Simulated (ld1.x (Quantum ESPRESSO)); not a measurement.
Logarithmic derivatives: Kr, TM

- Element: krypton
- Generator: ld1.x (Quantum ESPRESSO) 7.5
- Type: norm-conserving Troullier–Martins (Kleinman–Bylander form)
- Functional: PBEsol
- Relativity: scalar-relativistic
- Frozen core: [Ne] 3s2
- Valence charge: 24
- Reference configuration: 3p6 3d10 4s2 4p5 (charge +1)
- Partial waves: 4s (bound): rc 1.10 bohr; 3d (bound): rc 0.50 bohr; 3p (bound): rc 0.90 bohr
- Local potential: the p channel
- Core correction: a·sin(br)/r model core inside 0.50 bohr

Occupied shells without a wave of their own: 4p. They enter only through the test configuration that unscreens the potential, and ld1.x also counts them in the model core charge.

The phase is arctan(r·u′/u) with u = r·R(r), unwrapped; energies in Ry, scanned from -17 to 5 Ry. A pole is an energy at which the radial function vanishes at the test radius. The pseudo phase is shifted by a multiple of π to meet the all-electron one at the reference energy, and phase errors are pseudo minus all-electron; the curves can meet again beyond the range given. Levels narrower than the energy grid can be missing from the lists of poles.

Problem. For each channel, where are the poles, and over which energies does the pseudopotential scatter like the atom?

Solution.

```tsv
channel	radius (bohr)	reference energy (Ry)	poles, all-electron	poles, pseudo	unbroken range about the reference energy with phases within 0.05 rad	phase error 1 Ry above the reference energy (rad)
s	1.20	-2.50	none	-16.39	above -15.7	-0.003
p	1.20	-15.20	-14.79	-14.79	below 0.2	-0.000
d	1.20	-6.86	-6.21	-6.21	the whole range	+0.000
```

A Bessel basis up to 400 Ry misses an occupied level by 0.36 Ry, so cutoffs were not judged. Note: ghost state, extra bound levels that the all-electron valence spectrum of the same l lacks: s at -225.2 eV (other channels not judged). ld1.x takes every shell without a wave as core, so the model core holds the 4p electrons as well and exchange and correlation see them twice. This cancels in the reference configuration, but the file is broken for other ones, and its errors say nothing about a proper core correction.

Phases in the s channel:

| E (Ry) | all-electron | pseudo |
| --- | --- | --- |
| -17.00 | 1.369 | 4.213 |
| -16.04 | 1.352 | 1.440 |
| -15.08 | 1.337 | 1.359 |
| -14.12 | 1.321 | 1.329 |
| -13.16 | 1.305 | 1.307 |
| -12.20 | 1.287 | 1.286 |
| -11.24 | 1.267 | 1.264 |
| -10.28 | 1.244 | 1.240 |
| -9.32 | 1.216 | 1.211 |
| -8.36 | 1.182 | 1.177 |
| -7.40 | 1.139 | 1.134 |
| -6.44 | 1.084 | 1.080 |
| -5.48 | 1.010 | 1.006 |
| -4.52 | 0.906 | 0.903 |
| -3.56 | 0.753 | 0.751 |
| -2.60 | 0.517 | 0.517 |
| -1.64 | 0.165 | 0.163 |
| -0.68 | -0.271 | -0.281 |
| 0.28 | -0.658 | -0.679 |
| 1.24 | -0.927 | -0.955 |
| 2.20 | -1.102 | -1.134 |
| 3.16 | -1.220 | -1.254 |
| 4.12 | -1.302 | -1.339 |

Time and hardware: the calculation behind this took 3.3 s of wall time on one thread (processor not recorded).
